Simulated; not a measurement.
Reactions of CH$_{6}$BFSSi, SMILES `CSB(F)[SiH3]`.

Gas-phase electronic energies from the program, PBE0-D4/def2-TZVP geometries. CBS: MP2 limit from def2 TZ/QZ plus the TZ coupled-cluster correction, frozen cores. Functionals use def2-TZVPP. def2 core potentials past Kr. For Br, Hf outer-core shells are correlated without core-valence functions, which leaves a few kJ/mol of doubt a bond. Scalar relativity is left out up to krypton. Each species was taken in one conformer, which may not be the lowest. Close contacts that the SMILES don't draw, and that count in the energies: H···Hf 2.70 Å in `C[S][Hf]([F])([F])[F]`.

```tsv
reaction	B2PLYP (kJ/mol)	PBE-D4 (kJ/mol)	r2SCAN-D4 (kJ/mol)	MP2/CBS(def2) (kJ/mol)
`CSB(F)[SiH3]` + `CBCl` → `CSB(F)Cl` + `CB[SiH3]`	19	21	18	21
`CSB(F)[SiH3]` + `C[SiH](F)S` → `CB(F)[SiH3]` + `CS[SiH](F)S`	22	23	24	21
`CSB(F)[SiH3]` + `O[SiH2][SiH](F)Cl` → `CSB(O)F` + `F[SiH](Cl)[SiH2][SiH3]`	-78	-82	-82	-74
`CSB(F)[SiH3]` + `[F][Hf]([F])([F])[Br]` → `FB([SiH3])Br` + `C[S][Hf]([F])([F])[F]`	72	72	74	69
```

**Question.** Give the CCSD(T)/CBS values in the same order. (An estimate is asked.)

**Answer.** The calculation gave: 21, 22, -77, 70 kJ/mol.

Largest T1 diagnostic: 0.016, for `C[S][Hf]([F])([F])[F]`.

Wall-clock times of runs on species here: CCSD(T)/def2-TZVPP single point (13 runs), 4.7 s to 3.3 min each. They ran on 2 to 4 threads of various Arm Neoverse and Intel Xeon processors (where recorded), plus one NVIDIA H100 GPU for one of the runs. Some shared hosts and GPUs; development build.
